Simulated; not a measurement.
```yaml
crystal:
  periodic: [false, false, false]
  atoms:
    - {symbol: Pd, position_ang: [-0.000007, 0.000006, 0.000283]}
    - {symbol: S, position_ang: [2.365060, 0.023795, 0.005625]}
    - {symbol: C, position_ang: [2.712660, 1.754966, -0.003294]}
    - {symbol: C, position_ang: [1.749310, 2.716301, -0.010535]}
    - {symbol: S, position_ang: [0.018850, 2.365093, -0.012340]}
    - {symbol: H, position_ang: [3.782400, 2.036982, -0.002659]}
    - {symbol: H, position_ang: [2.029104, 3.786609, -0.015870]}
    - {symbol: S, position_ang: [-2.365073, -0.023791, -0.005120]}
    - {symbol: C, position_ang: [-2.712661, -1.754971, 0.003006]}
    - {symbol: C, position_ang: [-1.749309, -2.716302, 0.010379]}
    - {symbol: S, position_ang: [-0.018852, -2.365080, 0.012721]}
    - {symbol: H, position_ang: [-3.782396, -2.037005, 0.002135]}
    - {symbol: H, position_ang: [-2.029106, -3.786612, 0.015679]}
basis:
  gaussian: {orbitals: def2-SVP}
total_charge: -2
hamiltonian: {xc: {name: revPBE}, dispersion: d3bjatm}
accuracy: high
scf: {omitted_lower_state_checks: [starts]}
output: {forces: true}
```

```sh
$ dft run in.yaml --threads 4 --pin off --events-out ev --progress --plain --max-ram 8704MiB
```

Output, abridged:

```
Functional definition: revPBE
4168 factors; integrals over basis functions are off by at most 2.3e-7 eV
mean field evaluation 1: about -50998.3448 eV, gradient 7.8e1 eV
mean field evaluation 2: about -50855.5891 eV, gradient 2.2e2 eV
mean field evaluation 4: about -51012.6923 eV, gradient 1.4e1 eV
mean field evaluation 8: about -51013.1693 eV, gradient 5.5e-1 eV
mean field evaluation 16: about -51013.1701 eV, gradient 3.0e-4 eV
mean field -51013.17009234 eV, -1874.6994229249 hartree, gradient 5.3e-8 eV, S^2 0.000000; 0 other end points of the search recorded, 0 dependent functions left out
reference -51013.17009890 eV, -1874.6994231661 hartree; 56, 56 occupied and 123, 123 virtual orbitals, 4168 factors
Total energy: -51014.62764599 eV, -1874.7529870337 hartree
Atom 0 at    -0.000007     0.000006     0.000283 Å, force     0.000019     0.000001    -0.000004 eV/Å
Atom 1 at     2.365060     0.023795     0.005625 Å, force     0.097818    -0.008066    -0.000057 eV/Å
Atom 2 at     2.712660     1.754966    -0.003294 Å, force     0.117029    -0.247116     0.002003 eV/Å
Atom 3 at     1.749310     2.716301    -0.010535 Å, force    -0.247294     0.116376    -0.001619 eV/Å
Atom 4 at     0.018850     2.365093    -0.012340 Å, force    -0.008409     0.097791    -0.000454 eV/Å
Atom 5 at     3.782400     2.036982    -0.002659 Å, force     0.126816     0.041491     0.000184 eV/Å
Atom 6 at     2.029104     3.786609    -0.015870 Å, force     0.041228     0.126964    -0.000550 eV/Å
Atom 7 at    -2.365073    -0.023791    -0.005120 Å, force    -0.097841     0.007996    -0.000545 eV/Å
Atom 8 at    -2.712661    -1.754971     0.003006 Å, force    -0.117066     0.247144    -0.001028 eV/Å
Atom 9 at    -1.749309    -2.716302     0.010379 Å, force     0.247322    -0.116413     0.001757 eV/Å
Atom 10 at    -0.018852    -2.365080     0.012721 Å, force     0.008395    -0.097836     0.000454 eV/Å
Atom 11 at    -3.782396    -2.037005     0.002135 Å, force    -0.126841    -0.041438    -0.000265 eV/Å
Atom 12 at    -2.029106    -3.786612     0.015679 Å, force    -0.041176    -0.126896     0.000123 eV/Å
Dipole moment:     0.000002    -0.000000     0.000004 e Å
Checks for a lower state left out: starts
```

Run time 7 s (4 threads of AMD EPYC 9R45 on a shared host), peak host memory 0.92 GiB.

In the def2 sets Pd takes a core potential; there is no spin–orbit coupling. A multiply charged anion in the gas phase is held together partly by the finite basis. The highest occupied level of an anion often lies above zero with these methods, and sets without diffuse functions describe the outer electron poorly.

The dipole of an ion depends on the origin.
